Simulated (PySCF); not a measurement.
C₂HCl₂, charge +1, multiplicity 1.

```xyz
5

Cl    -0.1970    -2.0499     0.0000
C      0.3401    -0.5758     0.0000
C      0.7743     0.6506     0.0000
Cl    -0.3059     1.9745     0.0000
H      1.8642     0.8341     0.0000
```
Charge +1, spin multiplicity 1.

Geometry: B3LYP-D3(BJ)/def2-SVP. The spin state was assumed, not searched. The isomer is the one that the SMILES or the coordinates give; other isomers of the formula were not compared.

All values below come from B3LYP/pcSseg-2 in PySCF. Non-relativistic, no solvent.

Computed absolute GIAO shielding of each atom: isotropic value and principal components (ppm):
```csv
atom,σ(iso),σ11,σ22,σ33,span
Cl1,9.6,-628.1,93.1,563.8,1191.9
C2,-277.8,-642.9,-205.3,14.7,657.6
C3,71.6,-31.1,117.2,128.7,159.8
Cl4,793.6,361.9,683.5,1335.4,973.5
H5,21.0,14.8,20.1,28.2,13.4
```
